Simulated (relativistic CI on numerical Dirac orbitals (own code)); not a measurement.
**Line list: Electric-dipole lines, Mc LXXXIX**

These numbers are calculated, not measured: Dirac-Coulomb-Breit CI, separate exchange-only KLI orbitals for each configuration, QED by a radiative potential, unscaled Slater integrals (own radial code, finite nucleus).

Configurations in the expansion (outside the closed core [Ne]): 3s2 3p6 3d9, 3s2 3p5 3d10, 3s 3p6 3d10, 3s2 3p6 3d8 4s, 3s2 3p6 3d8 4p, 3s2 3p6 3d8 4d, 3s2 3p4 3d10 4s, 3s2 3p5 3d9 4s, 3s2 3p6 3d7 4s2, 3s2 3p6 3d8 4f, 3s2 3p4 3d10 4p, 3s2 3p6 3d7 4s 4p, 3s2 3p5 3d9 4p, 3s2 3p4 3d10 4d, 3s2 3p6 3d7 4s 4d, 3s2 3p6 3d8 5s, 3s2 3p6 3d7 4p2, 3s2 3p5 3d8 4s2, 3s2 3p5 3d9 4d, 3s 3p5 3d10 4s, 3s2 3p6 3d8 5p, 3s2 3p5 3d9 4f, 3s2 3p6 3d7 4p 4d, 3s2 3p5 3d8 4s 4p, 3s2 3p6 3d8 5d, 3s 3p6 3d9 4s, 3s 3p5 3d10 4p, 3s2 3p6 3d8 5f, 3s2 3p6 3d8 5g, 3s2 3p6 3d7 4d2, 3s2 3p5 3d8 4s 4d, 3s2 3p5 3d8 4p2, 3s2 3p4 3d9 4s2, 3s 3p5 3d10 4d, 3s2 3p6 3d8 6s, 3s 3p6 3d9 4p. Levels of other configurations are missing.

| λ vac (Å) | Lower | Upper | A (s⁻¹) | E lower (eV) | E upper (eV) |
| --- | --- | --- | --- | --- | --- |
| 1.6967 | 3s2 3p6 3d9 2D_5/2 [1] | 3s2 3p5 3d9 4d 2F°_7/2 [284] | 4.41e+14 | 0.00 | 7307.26 |
| 1.7000 | 3s2 3p6 3d9 2D_3/2 [2] | 3s2 3p5 3d9 4d 2F°_5/2 [377] | 7.10e+14 | 539.18 | 7832.49 |
| 1.7892 | 3s2 3p6 3d9 2D_3/2 [2] | 3s2 3p6 3d8 4f 2F°_5/2 [306] | 1.20e+15 | 539.18 | 7468.86 |
| 1.7927 | 3s2 3p6 3d9 2D_5/2 [1] | 3s2 3p6 3d8 4f 2D°_5/2 [219] | 2.52e+15 | 0.00 | 6916.01 |
| 1.7934 | 3s2 3p6 3d9 2D_5/2 [1] | 3s2 3p6 3d8 4f 2F°_7/2 [218] | 2.57e+15 | 0.00 | 6913.27 |
| 1.7945 | 3s2 3p6 3d9 2D_5/2 [1] | 3s2 3p6 3d8 4f 2P°_3/2 [217] | 2.49e+15 | 0.00 | 6909.12 |
| 1.7954 | 3s2 3p6 3d9 2D_3/2 [2] | 3s2 3p6 3d8 4f 2D°_3/2 [305] | 1.99e+15 | 539.18 | 7444.86 |
| 1.7956 | 3s2 3p6 3d9 2D_3/2 [2] | 3s2 3p6 3d8 4f 2F°_5/2 [304] | 1.41e+15 | 539.18 | 7444.14 |
| 1.9193 | 3s2 3p6 3d9 2D_5/2 [1] | 3s2 3p6 3d8 4f 2F°_7/2 [153] | 1.24e+15 | 0.00 | 6459.90 |
| 1.9194 | 3s2 3p6 3d9 2D_3/2 [2] | 3s2 3p6 3d8 4f 2P°_1/2 [247] | 3.10e+15 | 539.18 | 6998.62 |
| 1.9198 | 3s2 3p6 3d9 2D_3/2 [2] | 3s2 3p6 3d8 4f 2D°_3/2 [246] | 2.77e+15 | 539.18 | 6997.48 |
| 1.9205 | 3s2 3p6 3d9 2D_3/2 [2] | 3s2 3p6 3d8 4f 2F°_5/2 [245] | 2.55e+15 | 539.18 | 6995.04 |
| 1.9232 | 3s2 3p5 3d10 2P°_3/2 [3] | 3s2 3p5 3d9 4f 2D_5/2 [367] | 2.22e+15 | 1242.92 | 7689.82 |
| 1.9243 | 3s2 3p6 3d9 2D_5/2 [1] | 3s2 3p6 3d8 4f 2F°_7/2 [151] | 1.28e+15 | 0.00 | 6443.05 |
| 1.9245 | 3s2 3p6 3d9 2D_5/2 [1] | 3s2 3p6 3d8 4f 2D°_5/2 [150] | 2.17e+15 | 0.00 | 6442.54 |
| 1.9253 | 3s2 3p5 3d10 2P°_3/2 [3] | 3s2 3p5 3d9 4f 2P_3/2 [365] | 2.24e+15 | 1242.92 | 7682.78 |
| 1.9298 | 3s2 3p5 3d10 2P°_3/2 [3] | 3s2 3p5 3d9 4f 2P_1/2 [362] | 2.22e+15 | 1242.92 | 7667.80 |
| 1.9320 | 3s2 3p6 3d9 2D_5/2 [1] | 3s2 3p6 3d8 4f 2P°_3/2 [148] | 7.81e+14 | 0.00 | 6417.26 |
| 2.3030 | 3s2 3p6 3d9 2D_5/2 [1] | 3s2 3p5 3d9 4s 2F°_7/2 [36] | 2.37e+14 | 0.00 | 5383.69 |
| 8.4410 | 3s2 3p6 3d8 4p 2G°_9/2 [10] | 3s2 3p6 3d8 4d 2G_9/2 [66] | 2.66e+13 | 4374.51 | 5843.34 |
| 8.4470 | 3s2 3p6 3d8 4p 2F°_5/2 [12] | 3s2 3p6 3d8 4d 2G_7/2 [69] | 3.94e+13 | 4391.36 | 5859.15 |
| 8.4489 | 3s2 3p6 3d8 4p 4D°_7/2 [9] | 3s2 3p6 3d8 4d 4P_5/2 [64] | 4.90e+13 | 4372.52 | 5839.99 |
| 8.4808 | 3s2 3p6 3d8 4p 2G°_9/2 [10] | 3s2 3p6 3d8 4d 2H_11/2 [63] | 4.15e+13 | 4374.51 | 5836.45 |
| 8.8857 | 3s2 3p6 3d8 4s 4F_9/2 [4] | 3s2 3p6 3d8 4p 4F°_9/2 [47] | 2.42e+13 | 4165.58 | 5560.90 |
| 8.8900 | 3s2 3p6 3d8 4s 2F_7/2 [5] | 3s2 3p6 3d8 4p 2D°_5/2 [49] | 4.61e+13 | 4172.10 | 5566.75 |
| 8.9003 | 3s2 3p6 3d8 4s 2D_5/2 [6] | 3s2 3p6 3d8 4p 2F°_7/2 [51] | 3.21e+13 | 4184.36 | 5577.40 |
| 8.9046 | 3s2 3p6 3d8 4s 2F_7/2 [5] | 3s2 3p6 3d8 4p 2F°_7/2 [48] | 2.55e+13 | 4172.10 | 5564.47 |
| 8.9313 | 3s2 3p6 3d8 4s 4F_7/2 [15] | 3s2 3p6 3d8 4p 4G°_9/2 [89] | 3.74e+13 | 4705.60 | 6093.79 |
| 8.9360 | 3s2 3p6 3d8 4s 4F_9/2 [4] | 3s2 3p6 3d8 4p 4G°_11/2 [46] | 3.73e+13 | 4165.58 | 5553.06 |
| 8.9526 | 3s2 3p6 3d8 4s 2G_9/2 [19] | 3s2 3p6 3d8 4p 2H°_11/2 [97] | 3.72e+13 | 4728.71 | 6113.61 |

Terms are leading LS components. Brackets give the number of a level in order of energy, since labels repeat. The list gives strong lines, with weight on those to low levels, without lines whose two gauges differ by over a factor of 2.5, among the lowest 400 of 5319 levels, so that lines to higher ones, which can be the strongest, are missing. Levels whose partners in the same complex of configurations lie outside the list can be far off, and so can their lines. Rates are taken at the computed energies, electric ones in the length gauge.

At this charge energies of transitions that change n are usually good to better than 1 %, and those within a shell (Δn = 0) to a few per cent.

LS names give the leading component of a level, which can be under half, so a name can repeat, a term be missing and a line seem to break the LS rules.

Timing: the calculation behind this took 8.8 s on one thread (processor not recorded).
